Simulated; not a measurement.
Species: Rf4+. Configuration: [Xe] 4f14 5d10 5f14 6s1.5 6p6 7p0.5 (fractional occupations, a model configuration).

Method: non-relativistic Kohn-Sham, r2SCAN, spin-polarised, spherical densities, point nucleus; open shells are filled with parallel spins first (spin-orbit coupling, left out, can overturn this in heavy ions); meta-GGA in the generalised Kohn-Sham scheme; relativity is left out, which matters for an element this heavy; computed with a radial shooting solver on a logarithmic mesh with Libxc functionals.

Energy parts (eV):
| part | energy |
|---|---|
| total | -934395.13 |
| kinetic | 934231.76 |
| electron-nucleus | -2213225.71 |
| Hartree | 359087.24 |
| exchange-correlation | -14488.43 |

Orbitals (lengths in bohr, moments of r in powers of bohr; <r^-3> diverges for s and p1/2; r(90%) holds 90 % of the orbital's charge):
orbital  occ.  eigenvalue (eV)  <r^-3>   <1/r>       <r^4>  r(90%)
1s up       1        -129740.4       -   103.4   2.001e-07  0.0258
1s down     1        -129740.4       -   103.4   2.001e-07  0.0258
2s up       1        -23135.47       -   24.67  0.00003068  0.0926
2s down     1        -23135.45       -   24.67  0.00003068  0.0926
2p up       3        -22470.16   41260   24.71  0.00001889  0.0821
2p down     3        -22470.13   41260   24.71  0.00001889  0.0821
3s up       1        -6108.265       -   9.830   0.0009490   0.217
3s down     1        -6108.258       -   9.830   0.0009490   0.217
3p up       3        -5774.568    9605   9.794   0.0008134   0.210
3p down     3        -5774.554    9605   9.794   0.0008134   0.210
3d up       5        -5151.588    1768   9.753   0.0005062   0.187
3d down     5        -5151.570    1768   9.753   0.0005062   0.187
4s up       1        -1675.919       -   4.572     0.01666   0.441
4s down     1        -1675.883       -   4.572     0.01665   0.441
4p up       3        -1514.403    2643   4.498     0.01671   0.443
4p down     3        -1514.363    2643   4.498     0.01671   0.443
4d up       5        -1211.954   454.1   4.360     0.01632   0.442
4d down     5        -1211.913   454.1   4.360     0.01631   0.442
4f up       7        -788.9894   124.7   4.161     0.01412   0.428
4f down     7        -788.9522   124.7   4.161     0.01412   0.428
5s up       1        -408.5659       -   2.188      0.2619   0.876
5s down     1        -408.4679       -   2.188      0.2617   0.876
5p up       3        -340.7641   684.8   2.101      0.3041   0.911
5p down     3        -340.6653   684.7   2.101      0.3036   0.910
5d up       5        -219.3935   102.3   1.910      0.4420    1.00
5d down     5        -219.2729   102.4   1.911      0.4404    1.00
5f up       7         -71.8984   18.12   1.494       1.456    1.35
5f down     7         -71.6475   18.19   1.497       1.439    1.34
6s up       1         -90.6248       -  0.9365       6.205    1.94
6s down   0.5         -89.8741       -  0.9343       6.278    1.95
6p up       3         -70.4915   112.3  0.8484       9.181    2.14
6p down     3         -69.8377   111.4  0.8459       9.231    2.15
6d up       0         -39.9032   11.12  0.6518       27.54    2.83
6d down     0         -39.2187   11.27  0.6575       25.73    2.78
6f up       0         -17.5128  0.6892  0.3370       309.4    5.22
7s up       0         -31.4924       -  0.4108       143.2    4.25
7s down     0         -29.6616       -  0.4239       138.3    4.22
7p up     0.5         -26.2976   20.76  0.3661       220.0    4.73

The highest occupied level is 7p up at -26.298 eV. The configuration is held as typed, so some empty levels lie below it. Spin moment in Bohr magnetons: 1. The electron density at the nucleus is 8.151e+05 e/bohr^3. Summed over all electrons, <r^2> = 49.93 bohr^2, which gives a Langevin (diamagnetic) susceptibility term of -39.5 x 10^-6 cm^3/mol. The density falls to 0.001 e/bohr^3 at r = 3.84 bohr. Virial ratio -V/T = 2.00017.

Timing: the run behind this needed 0.3 s of wall time on one thread (processor not recorded).
